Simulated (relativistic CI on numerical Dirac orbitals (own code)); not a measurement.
**Cn2+: q coefficients and field-shift factors**

Method of calculation: Dirac-Coulomb-Breit CI, orbitals from a KLI potential per configuration, valence Slater integrals scaled by 0.85, P86 correlation energy added to each configuration, derivatives by finite differences, QED left out (own radial code, finite nucleus).

Configuration list (outside the closed core [Rn] 5f14): 6d9 7s, 6d10, 6d8 7s2, 6d9 7p, 6d7 7s2 7p, 6d9 7d, 6d8 7s 7p, 6d8 7s 6f. Levels of other configurations are missing.

With x = (α/α₀)² − 1 an excitation energy changes as ω = ω₀ + qx; K = 2q/ω₀ is the relative enhancement. Terms are leading LS components, so labels can repeat. The field-shift factor is F = δν/δ⟨r²⟩ for the transition from the lowest level.

Lowest level 6d9 7s 3D_3.

| Level | ω₀ (cm⁻¹) | q (cm⁻¹) | F (GHz/fm²) |
| --- | --- | --- | --- |
| 6d9 7s 1D_2 | 1159.6 | -70010 | 499 |
| 6d8 7s2 3F_4 | 2735.9 | -178100 | 1270 |
| 6d10 1S_0 | 3558.5 | 104300 | -743 |
| 6d9 7s 3D_2 | 11722.2 | -89800 | 668 |
| 6d9 7s 3D_1 | 24281.6 | 16300 | 53.8 |
| 6d8 7s2 3F_3 | 25280.6 | -163200 | 1330 |
| 6d8 7s2 3P_0 | 26731.4 | -115100 | 852 |
| 6d8 7s2 3P_2 | 28566.7 | -68590 | 626 |
| 6d8 7s2 3F_2 | 34730.3 | -99140 | 885 |
| 6d8 7s2 3P_1 | 35951.6 | -163700 | 1330 |
| 6d8 7s2 1G_4 | 37756.9 | -164500 | 1330 |
| 6d8 7s 7p 5D°_4 | 52880.0 | -137600 | 334 |
| 6d9 7p 3P°_2 | 55897.6 | -106200 | 122 |
| 6d8 7s2 1D_2 | 56036.3 | -134200 | 1270 |
| 6d8 7s 7p 3G°_5 | 61142.1 | -141400 | 392 |
| 6d9 7p 3F°_3 | 61252.7 | -87740 | 16.4 |
| 6d8 7s 7p 3D°_1 | 62348.0 | -207600 | 841 |
| 6d8 7s 7p 3F°_2 | 63079.9 | -182300 | 663 |
| 6d7 7s2 7p 5D°_4 | 64240.1 | -303300 | 1510 |
| 6d8 7s 7p 5D°_3 | 65178.8 | -135600 | 361 |
| 6d8 7s 7p 3G°_4 | 67844.2 | -140300 | 377 |
| 6d7 7s2 7p 3G°_5 | 69198.4 | -307600 | 1540 |
| 6d8 7s 7p 5P°_2 | 70079.8 | -85860 | -11.3 |

For a near-neutral ion this model can misplace configurations by up to about 10,000 cm⁻¹ (more where the count of f electrons changes) and terms by 10 to 25 % of their spread. Rates follow the energies as ν³ (E1, M1) or ν⁵ (E2), so they and the lifetimes can be off by large factors. The fine structure of a lone outer electron comes out too small, for d and f at times inverted, and misplaced configurations move strength between like terms.

Q: Which transition from the lowest level has the largest |K|?

A: 6d8 7s2 3F_4 at 2735.9 cm⁻¹, K = -130.
